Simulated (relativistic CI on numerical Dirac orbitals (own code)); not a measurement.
# Electric-dipole transitions in Bk LXXIX

These numbers are calculated, not measured: Dirac-Coulomb-Breit CI, KLI orbitals optimised for each configuration, a model potential for QED, unscaled Slater integrals (own radial code, finite nucleus).

CI space (outside the closed core [Ne]): 3s²3p⁶3d, 3s²3p⁵3d², 3s3p⁶3d², 3s²3p⁶4s, 3s²3p⁶4p, 3s²3p⁶4d, 3s²3p⁵3d4s, 3s²3p⁶4f, 3s²3p⁵3d4p, 3s²3p⁵3d4d, 3s²3p⁵3d4f, 3s3p⁶3d4s, 3s²3p⁶5s, 3s3p⁶3d4p, 3p⁶3d²4p, 3s²3p⁶5p, 3s²3p⁶5d, 3s²3p⁶5f, 3s3p⁶3d4d, 3s²3p⁶5g, 3s3p⁶3d4f, 3p⁶3d³, 3p⁵3d⁴, 3p⁵3d³4s, 3p⁶3d²4s, 3p⁵3d²4s², 3p⁶3d²4d, 3p⁵3d³4d, 3p⁵3d²4s4d. Double excitations out of closed p, d and f shells are left out; levels of such configurations are missing from the list, as are those of other unlisted configurations, and high levels can miss mixing partners. These lack a partner that the ground configuration has and come out too high: 3s²3p⁵3d4p, 3s²3p⁵3d4f.

```csv
λ vac (nm),Lower,Upper,A (s⁻¹),gf,Branching (%)
0.23667,3s²3p⁶3d ²D3/2 [1],3s²3p⁵3d4d ²D°3/2 [223],4.82e+14,1.62e+00,99.8
0.23667,3s²3p⁶3d ²D5/2 [2],3s²3p⁵3d4d ²F°7/2 [336],4.50e+14,3.02e+00,99.8
0.23670,3s²3p⁶3d ²D3/2 [1],3s²3p⁵3d4d ²F°5/2 [222],5.62e+14,2.83e+00,99.8
0.23673,3s²3p⁶3d ²D5/2 [2],3s²3p⁵3d4d ²P°3/2 [335],6.00e+14,2.02e+00,99.8
0.23726,3s²3p⁶3d ²D5/2 [2],3s²3p⁵3d4d ²D°5/2 [331],3.46e+14,1.75e+00,99.8
0.24714,3s²3p⁶3d ²D3/2 [1],3s²3p⁶4f ²F°5/2 [158],6.36e+14,3.49e+00,93.5
0.24714,3s²3p⁵3d² ⁴D°3/2 [3],3s²3p⁵3d4f ⁴F5/2 [287],4.93e+14,2.71e+00,50.9
0.24723,3s²3p⁵3d² ⁴F°5/2 [5],3s²3p⁵3d4f ⁴G7/2 [292],8.04e+14,5.89e+00,75.6
0.24737,3s²3p⁵3d² ⁴G°9/2 [9],3s²3p⁵3d4f ⁴G9/2 [363],2.91e+14,2.67e+00,41.2
0.24739,3s²3p⁵3d² ²G°7/2 [6],3s²3p⁵3d4f ²H9/2 [291],1.02e+15,9.36e+00,96.1
0.24745,3s²3p⁵3d² ⁴D°1/2 [4],3s²3p⁵3d4f ⁴F3/2 [288],8.41e+14,3.09e+00,81.1
0.24748,3s²3p⁵3d² ⁴G°9/2 [9],3s²3p⁵3d4f ²H11/2 [360],5.09e+14,5.61e+00,71.8
0.24763,3s²3p⁵3d² ⁴F°5/2 [5],3s²3p⁵3d4f ⁴F5/2 [287],3.37e+14,1.86e+00,34.8
0.24766,3s²3p⁵3d² ⁴D°3/2 [3],3s²3p⁵3d4f ²D5/2 [282],2.83e+14,1.56e+00,58.4
0.24775,3s²3p⁵3d² ²G°7/2 [14],3s²3p⁵3d4f ²H9/2 [367],5.22e+14,4.80e+00,73.9
0.24779,3s²3p⁵3d² ⁴P°5/2 [12],3s²3p⁵3d4f ²G7/2 [366],3.70e+14,2.72e+00,52.2
0.24779,3s²3p⁵3d² ²F°5/2 [21],3s²3p⁵3d4f ²G7/2 [390],6.99e+14,5.15e+00,94.7
0.24785,3s²3p⁵3d² ²G°7/2 [6],3s²3p⁵3d4f ²F7/2 [286],2.54e+14,1.87e+00,63.4
0.24786,3s²3p⁵3d² ²G°9/2 [18],3s²3p⁵3d4f ²H11/2 [376],4.75e+14,5.25e+00,81.7
0.24792,3s²3p⁵3d² ²F°7/2 [16],3s²3p⁵3d4f ⁴G9/2 [372],5.18e+14,4.77e+00,73.9
0.24794,3s²3p⁵3d² ²H°11/2 [13],3s²3p⁵3d4f ²I13/2 [364],7.34e+14,9.47e+00,99.7
0.24849,3s²3p⁵3d² ²P°3/2 [7],3s²3p⁵3d4f ²P3/2 [302],6.65e+14,2.46e+00,88.6
0.24855,3s²3p⁵3d² ²P°3/2 [7],3s²3p⁵3d4f ²D5/2 [300],6.08e+14,3.38e+00,76.1
0.25834,3s²3p⁵3d² ⁴G°11/2 [23],3s²3p⁵3d4f ⁴H13/2 [389],7.45e+14,1.04e+01,98.9
0.25858,3s²3p⁵3d² ⁴F°9/2 [25],3s²3p⁵3d4f ⁴G11/2 [391],1.08e+15,1.30e+01,95.0
0.25891,3s²3p⁵3d² ⁴G°11/2 [23],3s²3p⁵3d4f ⁴H13/2 [383],3.93e+14,5.54e+00,98.0
0.25896,3s²3p⁶3d ²D5/2 [2],3s²3p⁶4f ²F°7/2 [178],6.60e+14,5.31e+00,100.0
0.25917,3s²3p⁵3d² ²D°5/2 [24],3s²3p⁵3d4f ²F7/2 [386],6.63e+14,5.35e+00,86.7
0.25927,3s²3p⁵3d² ⁴G°9/2 [9],3s²3p⁵3d4f ²H11/2 [306],5.45e+14,6.59e+00,89.1
0.25951,3s²3p⁵3d² ⁴F°7/2 [10],3s²3p⁵3d4f ⁴F9/2 [307],5.08e+14,5.13e+00,82.4
0.25956,3s²3p⁵3d² ⁴D°3/2 [11],3s²3p⁵3d4f ²F5/2 [313],4.66e+14,2.83e+00,73.1
0.25960,3s²3p⁵3d² ⁴D°5/2 [8],3s²3p⁵3d4f ⁴D7/2 [303],5.80e+14,4.69e+00,93.4
0.25961,3s²3p⁵3d² ²F°7/2 [26],3s²3p⁵3d4f ²G9/2 [387],7.01e+14,7.08e+00,90.4
0.25970,3s²3p⁵3d² ²G°7/2 [14],3s²3p⁵3d4f ²G9/2 [315],3.36e+14,3.39e+00,54.7
0.25970,3s²3p⁵3d² ⁴P°5/2 [12],3s²3p⁵3d4f ⁴D7/2 [311],4.54e+14,3.67e+00,72.4
0.25980,3s²3p⁵3d² ²H°11/2 [13],3s²3p⁵3d4f ²I13/2 [309],5.39e+14,7.64e+00,100.0
0.26008,3s²3p⁵3d² ²F°7/2 [28],3s²3p⁵3d4f ²G9/2 [398],4.94e+14,5.01e+00,74.0
0.26015,3s²3p⁵3d² ²F°7/2 [16],3s²3p⁵3d4f ²H9/2 [317],4.80e+14,4.88e+00,84.8
0.26025,3s²3p⁵3d² ²G°9/2 [18],3s²3p⁵3d4f ²H11/2 [320],5.09e+14,6.20e+00,93.1
0.70559,3s²3p⁶3d ²D3/2 [1],3s²3p⁵3d² ²D°3/2 [34],5.52e+13,1.65e+00,99.9
0.71085,3s²3p⁶3d ²D5/2 [2],3s²3p⁵3d² ²F°7/2 [41],3.31e+13,2.00e+00,99.9
0.71308,3s²3p⁶3d ²D5/2 [2],3s²3p⁵3d² ²D°5/2 [40],3.55e+13,1.62e+00,99.9
0.74066,3s²3p⁵3d² ²G°7/2 [6],3s3p⁶3d² ⁴F5/2 [44],3.77e+13,1.86e+00,66.5
1.7465,3s²3p⁶3d ²D5/2 [2],3s²3p⁵3d² ²D°5/2 [30],4.81e+12,1.32e+00,99.4
1.7519,3s²3p⁶3d ²D3/2 [1],3s²3p⁵3d² ²F°5/2 [21],4.12e+12,1.14e+00,99.6
```

Terms are leading LS components. Brackets give the number of a level in order of energy, since labels repeat. The list gives strong lines, with weight on those to low levels, without lines whose two gauges differ by over a factor of 2.5, among the lowest 400 of 2758 levels, so that lines to higher ones, which can be the strongest, are missing. Levels whose partners in the same complex of configurations lie outside the list can be far off, and so can their lines. Rates are taken at the computed energies, electric ones in the length gauge.

At this charge energies of transitions that change n are usually good to better than 1 %, and those within a shell (Δn = 0) to a few per cent.

LS names give the leading component of a level, which can be under half, so a name can repeat, a term be missing and a line seem to break the LS rules.

Timing: the run behind this took 3.3 s of wall time on one thread of Arm Neoverse V1. The host was shared with other jobs.
